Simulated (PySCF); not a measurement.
Isomers of C6H13N, mass 99.105 u with the commonest isotopes. Method: PySCF, PBE0-D3(BJ)/def2-SVP geometry optimisation, gas phase. One conformer each, none proved a minimum here; rigid rotors.

Question: Order these by out-of-plane moment Σ m c² = (Ia + Ib − Ic)/2, largest first.
A. `[CH3:1][CH2:2][N:3]1[CH2:4][CH2:5][CH2:6][CH2:7]1` with C1–C2–N3–C4 66°, C2–N3–C4–C5 169°, N3–C4–C5–C6 -22°, C4–C5–C6–C7 -4°, C5–C6–C7–N3 29°
B. `[CH2:1]=[CH:2][CH2:3][CH2:4][NH:5][CH2:6][CH3:7]` with C1–C2–C3–C4 115°, C2–C3–C4–N5 -65°, C3–C4–N5–C6 173°, C4–N5–C6–C7 -179°
C. `[CH3:1][NH:2][CH:3]1[CH2:4][CH2:5][CH2:6][CH2:7]1` with C1–N2–C3–C4 -70°, N2–C3–C4–C5 -161°, C3–C4–C5–C6 23°, C4–C5–C6–C7 2°, C5–C6–C7–C3 -27°

Answer: B (16.59 u·Å²), A (15.19 u·Å²), C (14.01 u·Å²).

Question: Order these by rotational constant B, smallest first.
A. `[CH3:1][CH2:2][N:3]1[CH2:4][CH2:5][CH2:6][CH2:7]1` with C1–C2–N3–C4 66°, C2–N3–C4–C5 169°, N3–C4–C5–C6 -22°, C4–C5–C6–C7 -4°, C5–C6–C7–N3 29° (1-ethylpyrrolidine)
B. `[CH3:1][NH:2][CH:3]1[CH2:4][CH2:5][CH2:6][CH2:7]1` with C1–N2–C3–C4 -70°, N2–C3–C4–C5 -161°, C3–C4–C5–C6 23°, C4–C5–C6–C7 2°, C5–C6–C7–C3 -27°
C. `[CH2:1]=[CH:2][CH2:3][CH2:4][NH:5][CH2:6][CH3:7]` with C1–C2–C3–C4 115°, C2–C3–C4–N5 -65°, C3–C4–N5–C6 173°, C4–N5–C6–C7 -179°

Answer: C (1231 MHz), B (1732 MHz), A (1784 MHz).

Question: Order these by radius of gyration √(Σ m r²/M), largest first.
A. `[CH2:1]=[CH:2][CH2:3][CH2:4][NH:5][CH2:6][CH3:7]` with C1–C2–C3–C4 115°, C2–C3–C4–N5 -65°, C3–C4–N5–C6 173°, C4–N5–C6–C7 -179°
B. `[CH3:1][NH:2][CH:3]1[CH2:4][CH2:5][CH2:6][CH2:7]1` with C1–N2–C3–C4 -70°, N2–C3–C4–C5 -161°, C3–C4–C5–C6 23°, C4–C5–C6–C7 2°, C5–C6–C7–C3 -27°
C. `[CH3:1][CH2:2][N:3]1[CH2:4][CH2:5][CH2:6][CH2:7]1` with C1–C2–N3–C4 66°, C2–N3–C4–C5 169°, N3–C4–C5–C6 -22°, C4–C5–C6–C7 -4°, C5–C6–C7–N3 29° (1-ethylpyrrolidine)

Answer: A (2.246 Å), B (1.925 Å), C (1.898 Å).

```json
{"SMILES": "CCN1CCCC1", "point group": "C1", "Ia (u·Å²)": "89.01", "Ib (u·Å²)": "283.34", "Ic (u·Å²)": "341.96", "κ": "-0.85", "μa (D)": "0.11", "μb (D)": "0.01", "μc (D)": "0.35"}
{"SMILES": "C=CCCNCC", "point group": "C1", "Ia (u·Å²)": "106.09", "Ib (u·Å²)": "410.48", "Ic (u·Å²)": "483.39", "κ": "-0.90", "μa (D)": "0.07", "μb (D)": "0.08", "μc (D)": "0.74"}
{"SMILES": "CNC1CCCC1", "point group": "C1", "Ia (u·Å²)": "89.53", "Ib (u·Å²)": "291.80", "Ic (u·Å²)": "353.31", "κ": "-0.86", "μa (D)": "0.17", "μb (D)": "0.32", "μc (D)": "0.76"}
```

Run times: 3 timed runs behind this (PBE0-D3(BJ)/def2-SVP geometry optimisation; inputs of 20 atoms) took 38 s to 2 min of wall time each, on one thread of Intel Xeon Platinum 8488C (where recorded). Some hosts were shared, so the times are rough.
